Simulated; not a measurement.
Two isomers of C10H9N: A = `Cc1ccnc2ccccc12`, B = `Cc1cccc2cccnc12`.

Program: an electronic-structure code. Geometries: PBE0-D4/def2-TZVP. ΔE: electronic, gas phase. CCSD(T)/CBS adds triple-zeta CCSD(T) − MP2 to the extrapolated MP2 energy (def2 sets, frozen cores). DFT in def2-TZVPP. B3LYP here is the variant with VWN-RPA as its local correlation; programs differ in this.

(1) Which isomer does CCSD(T)/CBS put lower? Give the gap. (An estimate is asked.)

(2) Give E(B) − E(A) in kcal/mol with HF/def2-TZVPP, CCSD/def2-TZVPP, B3LYP, PBE0-D4, r2SCAN-D4, LDA (SPW92), B3LYP-D4. (An estimate is asked.)

Largest T1 diagnostic: 0.012.

Results:

(1) The calculation gave: A, by 0.3 kcal/mol. So small a gap doesn't settle the order.

(2) The calculation gave: HF/def2-TZVPP 0.3, CCSD/def2-TZVPP 0.2, B3LYP 0.0, PBE0-D4 0.1, r2SCAN-D4 0.1, LDA (SPW92) 0.0, B3LYP-D4 0.0. None reverses the order clearly.

Leaving LDA and LC-ωPBE aside and taking each functional with its dispersion term where it has one, the values, not all of them listed here, spread over 0.2 kcal/mol, from BLYP-D4 to ωB97X-V.

Wall-clock times of runs on species here (20 atoms): PBE0-D4/def2-TZVPP single point (2 runs), 2.8 to 3.9 s each; CCSD(T)/def2-TZVPP single point (2 runs), 27 to 44 s each. They ran on one NVIDIA H100 GPU, with 4 threads of AMD EPYC 7R13. The hosts and some GPUs were shared with other jobs. The program was a development build.
